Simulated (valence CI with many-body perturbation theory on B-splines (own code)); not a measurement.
Results of a calculation; reference values are marked as such.
Sensitivity of CI+MBPT for Md³⁶⁺

Level of theory: valence CI with perturbative core correlation (CI+MBPT): five valence electrons over a frozen Dirac-Fock core [Kr] 4d10 4f14, radial functions for each j: 6 s, 6 p, 5 d, 3 f, 1 g, with the one-electron correlation potential Σ1 (screened to all orders), the two-electron term Σ2, the three-electron term Σ3, Breit, model QED; selected single and double excitations, second order for the rest, scaled by the run's own slope (own B-spline code, finite nucleus).

The last digits are not significant, and no measured levels were compared; by estimate large intervals hold to a few tenths of a per cent, small ones and those within an open d or f shell to about a per cent. The list stops below the first excitations out of the core.

The reference run has the lowest level (5s^2 5p1/2^2 5p3/2) J=3/2 and an ionisation energy of 1281.43 eV. Its largest variational space holds 10000 state functions.

Levels are named by their leading jj configuration (3d3/2^4 stands for four electrons in 3d with j = 3/2), which in mixed levels can hold well under half, so a name can repeat and another be missing.

Changed runs:
A. lowest core n in screening and Σ2 2 → 2
B. Davidson tolerance 2e-05 → 0.0003
C. scale of Σ1 1 → 1.1
D. correlating orbitals by l 3 3 3 2 1 → 0 0 0 0 0 (bad on purpose)

Excitation energies of the reference run in cm⁻¹, and shifts in cm⁻¹:

```tsv
Level	Reference	A	B	C	D
(5s^2 5p1/2 5p3/2^2) J=3/2	1021330	0	0	+664	-607
(5s^2 5p1/2 5p3/2^2) J=5/2	1052400	0	0	+665	-123
(5s^2 5p1/2^2 5d3/2) J=3/2	1073700	0	0	+207	+446
(5s^2 5p1/2 5p3/2^2) J=1/2	1093240	0	0	+668	+224
(5s^2 5p1/2^2 5d5/2) J=5/2	1300370	0	0	+349	+582
(5s 5p1/2^2 5p3/2^2) J=5/2	1722490	0	0	+654	-433
(5s 5p1/2^2 5p3/2^2) J=1/2	1810010	0	0	+664	+239
(5s 5p1/2^2 5p3/2^2) J=3/2	1817650	0	0	+667	+83
Ionisation energy (eV)	1281.43	0	0	+0.23	-0.18
```

No effect on these energies: A, B.

Time and hardware: 5 timed runs behind this took 59 to 81 s of wall time each (median 78 s), on one thread of Arm Neoverse V1. The hosts were shared with other jobs, which can slow a run.
